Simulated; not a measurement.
Values are calculated unless marked as measured or tabulated.
All-electron atom: F in [He] 2s2 2p4 3d1 (not the ground configuration). Code: a radial shooting solver on a logarithmic mesh with Libxc functionals. Model: non-relativistic Kohn-Sham, r2SCAN, spin-polarised, spherical densities, point nucleus; open shells are filled with parallel spins first; meta-GGA in the generalised Kohn-Sham scheme.

Normalised radial functions P(r) = r R(r), r in bohr:

r,2p up
0.007397,0.0012
0.009709,0.0021
0.01285,0.0037
0.017,0.0063
0.02231,0.0106
0.02952,0.0179
0.03906,0.0301
0.05168,0.0499
0.06784,0.0803
0.08975,0.1281
0.1188,0.1991
0.1559,0.2955
0.2062,0.4253
0.2729,0.5821
0.3582,0.7452
0.4739,0.8915
0.6271,0.9717
0.8297,0.9447
1.089,0.8093
1.441,0.5907
1.907,0.3551
2.503,0.1714
3.311,0.0599
4.381,0.0144
5.751,0.0023
7.609,0.0002
10.07,0.0000
13.32,0.0000
17.48,0.0000
23.13,0.0000
30.61,0.0000

2p up: eigenvalue -28.004 eV, 0 radial nodes, <r> = 0.960 bohr, 90 % of the charge inside 1.63 bohr.

Empty levels of this run are not shown, since the potential may be unsettled where no density lies.

Time and hardware: the run behind this took 0.23 s on one thread (processor not recorded).
